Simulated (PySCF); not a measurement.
**How the electrostatic solvation energy scales with the dielectric constant**

System: H₅ClGaNO₂, singlet, at a GFN2-xTB geometry (such geometries of metal compounds can be far from the true shape). Level: PySCF with B3LYP/6-31G. Sums are taken with unrounded values, so a last digit can differ.

IEF-PCM at a fixed geometry gives E(solvent) - E(gas) = -18.44 kcal/mol in dimethylsulfoxide (ε = 46.826). Other solvents: acetonitrile (ε = 35.688), 2-propanol (ε = 19.264), dichloromethane (ε = 8.93), chloroform (ε = 4.7113).

Question: Estimate the other solvents by scaling with f(ε) = (ε - 1)/(2ε + 1) (Onsager, for a dipole).

Answer: f = 0.4842 for dimethylsulfoxide; each estimate is -18.44 × f(ε)/0.4842.
| solvent | f(ε) | estimate (kcal/mol) | IEF-PCM run (kcal/mol) |
|---|---|---|---|
| acetonitrile | 0.4793 | -18.26 | -18.26 |
| 2-propanol | 0.4621 | -17.60 | -17.61 |
| dichloromethane | 0.4205 | -16.02 | -16.06 |
| chloroform | 0.3561 | -13.56 | -13.65 |
The scaling leaves out higher multipoles, the cavity's shape and the solute's polarisation. Cavity and dispersion terms are in neither column.
